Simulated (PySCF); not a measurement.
A species of formula C8H13N has this rotational fingerprint, computed with PBE0/pcSseg-1 in PySCF (dipole) on a GFN2-xTB geometry, gas phase:

| Property | Result |
| --- | --- |
| Rotational constants | A = 4438, B = 1052, C = 890.3 MHz |
| Dipole components | \|μa\| = 0.30 D, \|μb\| = 0.00 D, \|μc\| = 0.63 D |
| Inertial defect | -26.80 u·Å² |
| κ | -0.91 |

Question: Which candidate fits, each taken in the one conformer that was computed?
A. `[CH:1]1=[CH:2][CH2:3][N:4]([CH:5]2[CH2:6][CH2:7][CH2:8]2)[CH2:9]1` with C3–N4–C5–C6 -66°, C1–C2–C3–N4 8°, C2–C3–N4–C5 -142°, N4–C5–C6–C7 -131°, C5–C6–C7–C8 14°
B. `[CH2:1]=[CH:2][CH2:3][N:4]=[C:5]1[CH2:6][CH2:7][CH2:8][CH2:9]1` with C1–C2–C3–N4 143°, C2–C3–N4–C5 -157°, N4–C5–C6–C7 -166°, C5–C6–C7–C8 -32°, C6–C7–C8–C9 39°, C7–C8–C9–C5 -30°
C. `[H]/[N:2]=[CH:3]\[C@@H:4]1[CH2:5][CH2:6][CH2:7][C@H:8]2[CH2:9][C@@H:10]12` with N2–C3–C4–C5 -118°, C3–C4–C5–C6 -78°, C4–C5–C6–C7 -66°, C5–C6–C7–C8 53°, C6–C7–C8–C9 -92°
D. `[H]/[N:2]=[CH:3]\[C@@H:4]1[CH2:5][CH2:6][C@@H:7]2[CH2:8][C@@H:9]2[CH2:10]1` with N2–C3–C4–C5 -121°, C3–C4–C5–C6 171°, C4–C5–C6–C7 50°, C5–C6–C7–C8 54°, C6–C7–C8–C9 -110°

Answer: A. It is C1=CCN(C2CCC2)C1, a near-prolate asymmetric top, point group Cs. The candidates at the same level (rigid rotor, commonest isotopes):

| SMILES | A (MHz) | B (MHz) | C (MHz) | μa (D) | μb (D) | μc (D) | Δ (u·Å²) | point group | rotor |
| --- | --- | --- | --- | --- | --- | --- | --- | --- | --- |
| [H]/N=C\[C@@H]1CC[C@@H]2C[C@@H]2C1 | 3548 | 1091 | 935.3 | 2.56 | 0.32 | 0.73 | -65.51 | C1 | asymmetric top |
| C1=CCN(C2CCC2)C1 | 4438 | 1052 | 890.3 | 0.30 | 0.00 | 0.63 | -26.80 | Cs | near-prolate asymmetric top |
| C=CCN=C1CCCC1 | 4930 | 722.3 | 667.1 | 1.56 | 1.48 | 0.03 | -44.55 | C1 | near-prolate asymmetric top |
| [H]/N=C\[C@@H]1CCC[C@H]2C[C@H]21 | 2726 | 1314 | 1051 | 2.32 | 0.07 | 1.11 | -89.04 | C1 | asymmetric top |

`[H]/N=C\[C@@H]1CCC[C@H]2C[C@H]21` has A 39 % too low; `C=CCN=C1CCCC1` has B 31 % too low; `[H]/N=C\[C@@H]1CC[C@@H]2C[C@@H]2C1` has A 20 % too low. In the right answer the mirror of this Cs structure is the ac plane, so μb vanishes by symmetry. No structure here is proved a minimum.

Cost: 4 timed runs behind this (PBE0/pcSseg-1 NMR shielding; inputs of 22 atoms) took 37 s to 1.9 min of wall time each, on one thread of Arm Neoverse V1 (where recorded). Some hosts were shared with other jobs, which can slow a run.
